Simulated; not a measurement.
An input meant for Ru2H⁻ (charge -1, singlet; scaled by 0.96; with a point charge).

```yaml
crystal:
  periodic: [false, false, false]
  atoms:
    - {symbol: Ru, position_ang: [0.561885, -0.122752, 0.204536]}
    - {symbol: Ru, position_ang: [-1.146042, -0.440765, 1.024279]}
    - {symbol: H, position_ang: [0.584156, 0.563527, -1.228815]}
basis:
  gaussian: {orbitals: def2-TZVPD, nuclear_model: gaussian, point_charges: [{charge: 2.00, position_ang: [4.577, -0.438, -0.198]}]}
total_charge: -1
magnetization: {spin_polarized: true, initial_magnetization: 8}
hamiltonian: {xc: {name: wB97X}, pseudopotentials: {relativity: none}}
output: {forces: true}
```

```sh
$ dft run in.yaml --threads 4 --pin off --events-out ev --progress --plain --max-ram 3916MiB
```

Shortened log:

```
Functional definition: wB97X
781 factors; their error is unknown
196 factors; integrals over basis functions are off by at most 1.7e-5 eV
mean field evaluation 1: about -5176.1693 eV, gradient 3.9e1 eV
mean field evaluation 2: about -5116.3663 eV, gradient 1.3e2 eV
mean field evaluation 4: about -5184.6581 eV, gradient 1.5e1 eV
mean field evaluation 8: about -5185.8236 eV, gradient 1.3e0 eV
mean field evaluation 16: about -5185.9436 eV, gradient 1.4e-1 eV
mean field evaluation 32: about -5186.2777 eV, gradient 1.6e-5 eV
a density is far from that of the atoms, so the factors are made again for it
887 factors; integrals over basis functions are off by at most 9.3e-4 eV
223 factors; integrals over basis functions are off by at most 1.4e-5 eV
mean field evaluation 64: about -5186.2768 eV, gradient 2.2e-5 eV
mean field -5186.27680924 eV, -190.5921573549 hartree, gradient 2.6e-5 eV, S^2 20.027977; 0 other end points of the search recorded, 0 dependent functions left out
reference -5186.27679470 eV, -190.5921568205 hartree; 21, 13 occupied and 68, 76 virtual orbitals, 887 factors
Total energy: -5186.27679470 eV, -190.5921568205 hartree
Atom 0 at     0.561885    -0.122752     0.204536 Å, force    19.229385     0.051146    -4.194234 eV/Å
Atom 1 at    -1.146042    -0.440765     1.024279 Å, force   -14.613058    -1.714977     5.855216 eV/Å
Atom 2 at     0.584156     0.563527    -1.228815 Å, force     0.401849     0.777548    -1.536339 eV/Å
Dipole moment:    -5.246555    -0.207863     1.353032 e Å
```

Something in this input is off. What?

The spin is set far too high (8 unpaired electrons typed, 0 in the singlet as meant). The run converged. The result belongs to that input, not to the species as meant.

Timing: the calculation behind this (3 atoms in its input) took 27 s on 4 threads of Arm Neoverse V2. The host was shared, and the program was a development build.
